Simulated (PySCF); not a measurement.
# Relativistic terms along the 18-electron series

Hartree-Fock calculated with PySCF 2.14 for the closed shells 1s1/2, 2s1/2, 2p1/2, 2p3/2, 3s1/2, 3p1/2, 3p3/2, each ion in its own even-tempered s, p basis with a Gaussian nucleus. DC is four-component Dirac-Coulomb; Gaunt and Breit enter at first order (for levels, after relaxing the spinors in their mean field); X2C-1e keeps the bare 1/r₁₂; QED is absent.

```json
{"ion": "K⁺", "E(DC) (hartree)": "-601.378", "DC − non-relativistic (hartree)": "-2.361", "X2C-1e − DC (hartree)": "0.05990", "Gaunt (hartree)": "0.1736", "Breit (hartree)": "0.1598"}
{"ion": "Kr¹⁸⁺", "E(DC) (hartree)": "-2614.508", "DC − non-relativistic (hartree)": "-37.19", "X2C-1e − DC (hartree)": "0.4768", "Gaunt (hartree)": "1.543", "Breit (hartree)": "1.398"}
{"ion": "Tc²⁵⁺", "E(DC) (hartree)": "-3882.667", "DC − non-relativistic (hartree)": "-79.67", "X2C-1e − DC (hartree)": "0.8406", "Gaunt (hartree)": "2.781", "Breit (hartree)": "2.515"}
{"ion": "Cs³⁷⁺", "E(DC) (hartree)": "-6691.312", "DC − non-relativistic (hartree)": "-229.7", "X2C-1e − DC (hartree)": "1.846", "Gaunt (hartree)": "6.258", "Breit (hartree)": "5.649"}
{"ion": "Pm⁴³⁺", "E(DC) (hartree)": "-8414.895", "DC − non-relativistic (hartree)": "-360.0", "X2C-1e − DC (hartree)": "2.579", "Gaunt (hartree)": "8.803", "Breit (hartree)": "7.945"}
{"ion": "Dy⁴⁸⁺", "E(DC) (hartree)": "-10025.107", "DC − non-relativistic (hartree)": "-508.1", "X2C-1e − DC (hartree)": "3.336", "Gaunt (hartree)": "11.42", "Breit (hartree)": "10.31"}
{"ion": "Lu⁵³⁺", "E(DC) (hartree)": "-11802.543", "DC − non-relativistic (hartree)": "-701.2", "X2C-1e − DC (hartree)": "4.251", "Gaunt (hartree)": "14.56", "Breit (hartree)": "13.14"}
{"ion": "Pt⁶⁰⁺", "E(DC) (hartree)": "-14591.914", "DC − non-relativistic (hartree)": "-1067", "X2C-1e − DC (hartree)": "5.850", "Gaunt (hartree)": "19.95", "Breit (hartree)": "18.02"}
{"ion": "Ra⁷⁰⁺", "E(DC) (hartree)": "-19254.303", "DC − non-relativistic (hartree)": "-1852", "X2C-1e − DC (hartree)": "8.982", "Gaunt (hartree)": "30.10", "Breit (hartree)": "27.24"}
```

Estimate the missing row, Co⁹⁺.

The calculation gives E(DC) (hartree) -1364.446; DC − non-relativistic (hartree) -10.80; X2C-1e − DC (hartree) 0.1890; Gaunt (hartree) 0.5856; Breit (hartree) 0.5337.

With what power of Z does each term grow between Z = 27 and Z = 88?

DC − non-relativistic: 4.35; X2C-1e − DC: 3.27; Gaunt: 3.33; Breit: 3.33. One-electron relativistic terms scale as Z⁴α² at low Z and faster as Zα grows; two-electron ones (picture change, Gaunt, Breit) as Z³α².

Time and hardware: 10 timed runs behind this took 1.8 to 3.8 min of wall time each (median 2.7 min), on one thread of various AMD EPYC, Arm Neoverse and Intel Xeon processors. The hosts were shared, so the times are rough.
